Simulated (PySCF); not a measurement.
## SMILES C=CB([SiH3])Cl, C2H6BClSi

Cartesian coordinates in Å; atom numbers follow the order of the lines, from 1:
```xyz
11

C    -1.8093   -0.5212    0.1894
C    -1.2547    0.6473   -0.1357
B     0.2741    0.8988   -0.2320
Si    1.6945   -0.4514    0.0418
Cl    0.7515    2.5123   -0.5945
H    -1.2064   -1.3878    0.4091
H    -2.8776   -0.6604    0.2530
H    -1.9322    1.4722   -0.3394
H     1.2400   -1.8495    0.0573
H     2.7323   -0.3979   -0.9966
H     2.3932   -0.2598    1.3216
```

Method: GIAO wB97X-D/pcSseg-1 magnetisability, rotational g tensor and spin-rotation constants, non-relativistic, gas phase (PySCF 2.14.0). Geometry: GFN2-xTB.

**Question.** Give the nuclear spin-rotation constants along the inertial axes (H = +C I·J) beside the isotropic shieldings.

**Answer.** Rotational constants 3.0175, 2.4706, 1.3791 GHz. A star marks the isotopologue with that one atom substituted, in its own axes.
```csv
atom,isotope,Caa (kHz),Cbb (kHz),Ccc (kHz),mean (kHz),σ (ppm)
B3,11B,1.531,0.935,0.216,0.894,24.3
Cl5,35Cl,1.274,1.202,0.088,0.855,600.4
H6,1H,-0.134,0.136,-0.161,-0.053,24.9
H7,1H,-0.105,0.109,-0.153,-0.050,24.7
H8,1H,-0.212,0.219,-0.164,-0.052,24.8
H9,1H,0.073,-0.211,-0.125,-0.088,28.1
H10,1H,-0.214,-0.108,-0.057,-0.127,28.3
H11,1H,-0.300,-0.156,0.010,-0.148,28.2
C1,13C*,1.180,1.305,0.186,0.890,27.8
C2,13C*,1.169,1.301,0.188,0.886,31.6
Si4,29Si*,-1.418,-1.192,-0.700,-1.103,469.0
```
For the geometry as given, no vibrational averaging.

**Question.** How do the rotational constants and the g tensor change when H6, H7, H8, H9, H10, H11 are replaced by deuterium?

**Answer.** Constants 2.5697, 2.2239, 1.2243 GHz; g -0.0404, -0.0294, -0.0039, against -0.0462, -0.0334, -0.0042 before.

Time and hardware: the PySCF run behind this (11 atoms in its input) took 20 s (wall time) on one thread of Arm Neoverse V1, with a peak memory of 0.61 GiB. The host was shared with other jobs.
